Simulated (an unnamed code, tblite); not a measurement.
Removing and adding an electron: AlMe2(NH2) (C₂H₈AlN). The state is a singlet with charge 0. Geometry: PBE-D4/def2-SVP. The unnamed code, gas phase; energy differences of separate SCF runs; the oxidised species was run as a doublet alone; the reduced species was run as a doublet alone.

Cartesian coordinates in Å:
```
Al -0.072 -0.084 0.147
C 0.524 1.784 0.332
H 0.398 2.183 1.360
H -0.039 2.452 -0.356
H 1.596 1.892 0.060
C 0.063 -1.096 -1.537
H -0.348 -2.124 -1.463
H 1.121 -1.183 -1.868
H -0.477 -0.579 -2.360
N -0.769 -0.902 1.580
H -0.883 -0.479 2.504
H -1.114 -1.865 1.602
```

The xTB rows come from tblite. HOMO above LUMO, or a gap near zero within one spin, warns that the state may not be the lowest or that an electron is smeared out.

```csv
level,−HOMO (eV),vertical IE (eV),−LUMO (eV),vertical EA (eV),HOMO–LUMO gap (eV),IE − EA (eV),remarks
GFN1-xTB,10.43,13.68,5.51,2.67,4.92,11.01,–
GFN2-xTB,9.76,12.75,5.15,2.49,4.61,10.27,–
PBE-D4/def2-TZVP,5.77,8.96,0.45,–,5.31,–,gap within one spin near zero (+1 doublet)
PBE-D4/def2-TZVPD,5.85,–,0.93,-0.40,4.92,–,HOMO above zero (-1 doublet)
r2SCAN-D4/def2-TZVP,6.05,9.09,0.05,–,5.99,–,gap within one spin near zero (+1 doublet)
r2SCAN-D4/def2-TZVPD,6.11,–,0.36,-0.57,5.75,–,HOMO above zero (-1 doublet)
PBE0-D4/def2-TZVP,7.14,9.31,-0.30,–,7.44,–,–
PBE0-D4/def2-TZVPD,7.20,–,0.33,-0.53,6.87,–,HOMO above zero (-1 doublet)
```

   A HOMO above zero means that the electron is unbound at that level or that self-interaction error raises the level; the energy of removing that electron tells which. Raw xTB energy differences between charge states are shifted by several eV; the methods need an empirical correction for them. A negative affinity means that the extra electron isn't bound; its size then hangs on the basis.

Time and hardware: timed runs behind this (inputs of 12 atoms) on Arm Neoverse V2. For example: PBE0-D4/def2-TZVP single point in the unnamed code (2 runs), 1.6 to 3.2 s each on 4 threads; r2SCAN-D4/def2-TZVP single point in the unnamed code (2 runs), 2.4 to 5.5 s each on 4 threads; r2SCAN-D4/def2-TZVPD single point in the unnamed code (2 runs), 3.6 to 11 s each on 4 threads. Each time covers all that its run computed. The hosts were shared, and the unnamed code was a development build.
